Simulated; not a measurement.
Question: Isoelectronic series with 1 electrons, all held in the configuration 1s1, which need not be the ground one along the series. All-electron calculation, scalar-relativistic Kohn-Sham, PBE, spin-polarised, spherical densities, finite nucleus; open shells are filled with parallel spins first (spin-orbit coupling, left out, can overturn this in heavy ions); Fermi nuclear charge, rms radius of each element as measured or else 0.836 A^(1/3) + 0.57 fm. Program: a radial shooting solver on a logarithmic mesh with Libxc functionals. Total energies (hartree) and mean radii <r> (bohr):

| ion | E (hartree) | 1s up |
|---|---|---|
| H | -0.50000 | 1.542 |
| F8+ | -40.49197 | 0.1670 |
| Cl16+ | -144.95746 | 0.08793 |
| Mn24+ | -314.99246 | 0.05940 |
| Nb40+ | -859.95108 | 0.03550 |
| In48+ | -1241.22517 | 0.02928 |
| La56+ | -1701.1664 | 0.02474 |
| Tb64+ | -2246.2762 | 0.02125 |
| Ta72+ | -2885.1395 | 0.01846 |
| Tl80+ | -3629.3479 | 0.01615 |
| Ac88+ | -4494.4891 | 0.01419 |
| Bk96+ | -5502.4552 | 0.01247 |
| Db104+ | -6684.3628 | 0.01094 |

Estimate the row of As32+.

Answer: E (hartree) -552.43151; 1s up 0.04460.

Timing: 14 timed runs behind this took 0.03 to 0.06 s of wall time each (median 0.04 s), on one thread (processor not recorded).
